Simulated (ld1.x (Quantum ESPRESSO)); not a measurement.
Plane-wave convergence, RRKJ potential for Cs (Z = 55)

```json
{
 "Element": "Cs (Z = 55)",
 "Generator": "ld1.x (Quantum ESPRESSO) 7.5",
 "Type": "norm-conserving RRKJ (Kleinman–Bylander form)",
 "Functional": "LDA (PZ)",
 "Relativity": "scalar-relativistic",
 "Frozen core": "[Kr] 4d10",
 "Valence charge": "9",
 "Reference configuration": "5s2 5p6 5d0 6s1 6p0",
 "Partial waves": "5s (bound): rc 2.55 bohr; 5d (bound, empty): rc 4.20 bohr; 5p (bound): rc 1.90 bohr",
 "Local potential": "the p channel",
 "Core correction": "a·sin(br)/r model core, default radius (core density twice the valence density)",
 "rho0": "0.01"
}
```

Occupied shells without a wave of their own: 6s. They enter only through the test configuration that unscreens the potential, and ld1.x also counts them in the model core charge.

The pseudo-atom Hamiltonian at the reference potential is diagonalised in spherical Bessel functions j_l(qr) that vanish at 20 bohr, with q² up to the cutoff. All-electron valence levels (Ry): 5s -1.9768, 6s -0.1637, 5d -0.0353, 5p -1.0001, 6p -0.0573.

How do the lowest levels (Ry) of each channel move with the cutoff, and are there ghosts?

```json
{"cutoff (Ry)": "8", "s #1": "-1.8762", "s #2": "-0.1578", "d #1": "-0.0350", "d #2": "0.0545", "p #1": "-0.9544", "p #2": "-0.0546", "p #3": "0.0591", "f #1": "0.0780", "Σ f·Δε (mRy)": "486.1"}
{"cutoff (Ry)": "15", "s #1": "-1.9706", "s #2": "-0.1674", "d #1": "-0.0350", "d #2": "0.0545", "p #1": "-0.9853", "p #2": "-0.0561", "p #3": "0.0580", "f #1": "0.0780", "Σ f·Δε (mRy)": "102.1"}
{"cutoff (Ry)": "21", "s #1": "-1.9768", "s #2": "-0.1684", "d #1": "-0.0350", "d #2": "0.0545", "p #1": "-0.9972", "p #2": "-0.0568", "p #3": "0.0575", "f #1": "0.0780", "Σ f·Δε (mRy)": "17.5"}
{"cutoff (Ry)": "35", "s #1": "-1.9768", "s #2": "-0.1684", "d #1": "-0.0350", "d #2": "0.0545", "p #1": "-0.9992", "p #2": "-0.0570", "p #3": "0.0574", "f #1": "0.0780", "Σ f·Δε (mRy)": "5.6"}
{"cutoff (Ry)": "45", "s #1": "-1.9768", "s #2": "-0.1685", "d #1": "-0.0350", "d #2": "0.0545", "p #1": "-0.9999", "p #2": "-0.0570", "p #3": "0.0574", "f #1": "0.0780", "Σ f·Δε (mRy)": "1.0"}
{"cutoff (Ry)": "60", "s #1": "-1.9768", "s #2": "-0.1685", "d #1": "-0.0350", "d #2": "0.0545", "p #1": "-1.0001", "p #2": "-0.0570", "p #3": "0.0574", "f #1": "0.0780", "Σ f·Δε (mRy)": "0.2"}
{"cutoff (Ry)": "400", "s #1": "-1.9768", "s #2": "-0.1685", "d #1": "-0.0350", "d #2": "0.0545", "p #1": "-1.0001", "p #2": "-0.0570", "p #3": "0.0574", "f #1": "0.0780", "Σ f·Δε (mRy)": "0.0"}
```

Result: no extra level below or beside the all-electron valence levels (s, d, p, f tested); 10 mRy is reached at 25 Ry and 1 mRy at 50 Ry.

ld1.x takes every shell without a wave as core, so the model core holds the 6s electrons as well and exchange and correlation see them twice. This cancels in the reference configuration, but the file is broken for other ones, and its errors say nothing about a proper core correction. 1 of 9 tests not solved or not reliable.

Cost: the calculation behind this took 3.7 s on one thread (processor not recorded).
